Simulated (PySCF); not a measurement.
**Electron correlation in Rn (radon, neutral)**

[Xe] 4f14 5d10 6s2 6p5 7s1, high-spin 3P determinant (an excited configuration). Calculation: PySCF 2.14, in aug-cc-pVQZ-PP with one added diffuse shell each of s, p, d, f, g type with ECP60MDF (8s8p6d4f3g, 117 functions); scalar relativity through the core potential. Frozen: 5s2 5p6 5d10; 8 electrons correlated.

MP2 pair energies summed by pair of shells (mhartree):

```tsv
pair	energy	share (%)
6p-6p	-72.65	54.9
6s-6p	-38.77	29.3
6p-7s	-12.87	9.7
6s-6s	-6.48	4.9
6s-7s	-1.54	1.2
```

Total MP2 correlation energy: -132.31 mhartree.

Same-spin part -31.91 and opposite-spin part -100.40 mhartree; SCS-MP2 scales them by 1/3 and 6/5 to -131.12 mhartree.
